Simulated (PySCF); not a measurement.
ethylene glycol (C₂H₆O₂), SMILES OCCO.

Geometry: B3LYP-D3(BJ)/def2-SVP. Other conformers were not sampled.

Two levels are set side by side: TDDFT-PBE/def2-SVPD (PySCF) and TDDFT-ωB97X/def2-SVPD (PySCF). Vertical, same geometry. The lowest singlet is HOMO→LUMO 100 % with PBE and HOMO−1→LUMO 87 % with the other functional; states are paired by order. Differences are taken from unrounded values.

| quantity | TDDFT-ωB97X |
|---|---|
| lowest singlet excitation (eV) | 7.58 |
| lowest triplet excitation (TDA) (eV) | 7.30 |
| first bright state (f over 0.05) (eV) | 9.17 |
| its oscillator strength | 0.05 |

Problem. What does TDDFT-PBE give, and how far is it from TDDFT-ωB97X? (The exact figures need the calculation; the answer reports its results.)

Solution. 
```
quantity                               TDDFT-PBE  TDDFT-PBE minus TDDFT-ωB97X
-------------------------------------  ---------  ---------------------------
lowest singlet excitation (eV)              5.76                        -1.81
lowest triplet excitation (TDA) (eV)        5.65                        -1.64
first bright state (f over 0.05) (eV)       7.49                        -1.68
its oscillator strength                     0.06                         0.01
```

A lower first singlet is the usual sign of a functional without exact exchange. Differences between two approximate levels are no errors against the true value.

Rough cost on one machine, each run with all the roots and properties that it gave: TDDFT-ωB97X against TDDFT-PBE about 6 times.
